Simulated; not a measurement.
Saddle point of CH$_{6}$OSSn, singlet (CH₆OSSn ([CH3][O][SnH2][SH]) → CH₄OSn ([CH2][O][SnH2]) + H₂S; bonds formed: S2–H5; bonds broken: Sn1–S2, C4–H5; bonds weakened to dative contacts: Sn1–O3), PBE0-D4/def2-TZVP structure:

Sn1  (0.039, -1.261, 1.168)
S2  (0.924, 1.842, 0.873)
O3  (-0.159, -0.866, -0.825)
C4  (-0.424, 0.330, -1.262)
H5  (0.321, 1.177, -0.407)
H6  (0.076, -3.005, 1.096)
H7  (-1.530, -0.877, 1.817)
H8  (2.151, 1.304, 0.801)
H9  (0.003, 0.590, -2.234)
H10  (-1.403, 0.765, -1.028)
(Å)

Energies are electronic, without zero-point energy. Barriers and step energies count from the start structure reached by relaxing down the imaginary mode; all methods use the PBE0-D4 structures, on which another method's saddle can fall below an end. Computed with an electronic-structure code (basis: def2-TZVPP, with def2-QZVPP for the basis limit); correlated methods freeze the cores. Filled d shells of the heavier atoms are correlated. Core potentials replace the inner electrons of the atoms past krypton. The def2 sets are not built for correlating such inner shells, so the correlated values are less sure here. B3LYP uses VWN-RPA correlation. Extrapolation: Hartree–Fock as exp(−7.88 √X), correlation as X^−2.97.

```tsv
method	barrier (kJ/mol)	step energy (kJ/mol)
SPW92	242.5	191.5
PBE-D4	247.7	169.5
BLYP-D4	237.7	140.7
r2SCAN-D4	280.7	189.0
B97M-V	295.8	187.3
PBE0-D4	306.3	193.2
B3LYP-D4	286.6	163.5
r2SCAN0-D4	325.1	201.2
BHLYP-D4	357.1	186.5
CAM-B3LYP-D4	334.2	182.6
wB97X-V	?	199.9
wB97M-V	350.4	184.7
B2PLYP	?	179.4
PBE-QIDH	344.6	211.8
RPA on PBE	308.2	183.5
HF	463.4	184.2
MP2	?	201.0
CCSD	362.3	189.7
CCSD(T)	327.0	189.4
```

(1) Fill in the withheld barriers. (Judge from chemistry; the value comes from the calculation.)

T1 diagnostic: at most 0.024. The restricted Hartree–Fock reference is unstable towards an unrestricted one at one or more of these structures. A large double-excitation amplitude points to some diradical character; no triplet was computed.

Answers

(1) By the calculation: B2PLYP 306.5; wB97X-V 366.2; MP2 320.2 kJ/mol. Each is the energy of the saddle less that of the start structure, by the same method.

For comparison, the barrier by CCSD(T) at an estimated basis limit (MP2 extrapolated from triple and quadruple zeta, plus CCSD(T) − MP2 in triple zeta) is 328.5 kJ/mol.

Labels in which every atom is bracketed show which atoms are joined, not bond orders.

For scale, one of the runs: CCSD(T)/def2-TZVPP, 238 basis functions, launched by `dft run in.yaml --threads 8 --pin off --events-out ev --progress --plain --max-ram 19148MiB`. The run took 30 s on 8 CPU threads of an AMD EPYC 9R45 (shared host), with 4.9 GiB of host memory at its peak.
